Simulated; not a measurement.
Computed with an electronic-structure code on PBE0-D4/def2-TZVP structures; ΔE is electronic, products minus reactants. CCSD(T)/CBS adds triple-zeta CCSD(T) − MP2 to the extrapolated MP2 energy (def2 sets, frozen cores). Functionals use def2-TZVPP. One conformer a species, not always the lowest.

Reaction (cleavage of the Si–Si bond): `[SiH3][SiH2][SiH2][SiH2][SiH2][SiH3]` + `BNC` → `BN(C)[SiH2][SiH3]` + `[SiH3][SiH2][SiH2][SiH3]`

Q: Is it downhill or uphill in electronic energy at CCSD(T)/CBS, and by how much? (Best estimate.)

A: Computed: Downhill: ΔE = -15.5 kJ/mol.

Q: What do these levels give: revPBE-D4, r2SCAN-D4, PBE0-D4, CAM-B3LYP-D4, ωB97M-V, PBE-QIDH, r2SCAN0, CCSD/def2-SVP, CCSD(T)/def2-SVP, HF/def2-QZVPP, SCS-MP2/def2-QZVPP, MP2/CBS(def2)? (An estimate is asked.)

A: Computed: revPBE-D4 1.2, r2SCAN-D4 -7.7, PBE0-D4 1.1, CAM-B3LYP-D4 -17.7, ωB97M-V -18.1, PBE-QIDH -13.5, r2SCAN0 -12.1, CCSD/def2-SVP -11.1, CCSD(T)/def2-SVP -9.4, HF/def2-QZVPP -38.8, SCS-MP2/def2-QZVPP -27.0, MP2/CBS(def2) -20.6 kJ/mol.

Largest T1 diagnostic among the species: 0.014.

In def2-TZVPP, CCSD(T) changes the Hartree–Fock value by +19.7 kJ/mol (the triples alone add +3.0 kJ/mol) and MP2 changes it by +14.6 kJ/mol. The D4 term adds +8.9 kJ/mol with B3LYP and +6.1 kJ/mol with PBE0; it sums over pairs of atoms, weighted by their polarisabilities, and B3LYP, whose exchange is more repulsive, gets the larger term.

B3LYP here is the variant with VWN-RPA as its local correlation; programs differ in this.

Wall times of runs on species here (9 to 20 atoms): revPBE-D4/def2-TZVPP single point (4 runs), 0.75 to 3.2 s each on 3 to 4 threads, plus one NVIDIA H100 GPU for one of the runs; CCSD(T)/def2-TZVPP single point (4 runs), 10 s to 18 min each on 3 to 4 threads, plus one NVIDIA H100 GPU for one of the runs. They ran on Arm Neoverse V1 or Arm Neoverse V2 (where recorded). Some hosts and some GPUs were shared with other jobs. The program was a development build.
